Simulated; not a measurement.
Input (LC-wPBE/def2-TZVPD):

Input:
```yaml
crystal:
  periodic: [false, false, false]
  atoms:
    - {symbol: Si, position_ang: [-0.55320785, 0.17136907, -0.17273039]}
    - {symbol: F, position_ang: [1.07473403, -0.08299006, 0.27977855]}
    - {symbol: H, position_ang: [-0.70575794, -1.06312497, -1.11161160]}
    - {symbol: H, position_ang: [-1.22193838, -0.58913144, 1.01183005]}
basis:
  gaussian:
    orbitals: def2-TZVPD
hamiltonian:
  xc: {name: LC-wPBE}
total_charge: -1
output: {forces: true}
```

Output:

```
WARN dft: RAYON_NUM_THREADS=1 ignored (pool sized by the plan → 1); use --threads N
Functional definition: LC-wPBE
integrals: 0.03 GiB planned
574 factors; their error is unknown
integrals: 0.06 GiB planned
246 factors; integrals over basis functions are off by at most 3.5e-5 eV
mean field: 0.26 GiB planned
mean field evaluation 1: about -10623.1736 eV, gradient 3.9e1 eV
mean field evaluation 2: about -10623.1758 eV, gradient 4.8e1 eV
mean field evaluation 4: about -10625.8201 eV, gradient 8.5e-1 eV
mean field evaluation 8: about -10625.8193 eV, gradient 1.1e-1 eV
mean field evaluation 16: about -10625.8195 eV, gradient 2.2e-4 eV
mean field -10625.81950203 eV, -390.4916642605 hartree, gradient 1.1e-5 eV, S^2 0.000000; 0 other end points of the search recorded, 0 dependent functions left out
the calculation of the forces begins
reference -10625.81950204 eV, -390.4916642607 hartree; 13, 13 occupied and 88, 88 virtual orbitals, 574 factors
Total energy: -10625.81950204 eV, -390.4916642607 hartree
Atom 0 at    -0.553208     0.171369    -0.172730 Å, force    -0.012540    -0.218218     0.045662 eV/Å
Atom 1 at     1.074734    -0.082990     0.279779 Å, force    -0.106145    -0.000872    -0.025608 eV/Å
Atom 2 at    -0.705758    -1.063125    -1.111612 Å, force     0.035843     0.131123     0.086643 eV/Å
Atom 3 at    -1.221938    -0.589131     1.011830 Å, force     0.082841     0.087966    -0.106697 eV/Å
Dipole moment:     0.319576    -0.148321     0.110793 e Å
```
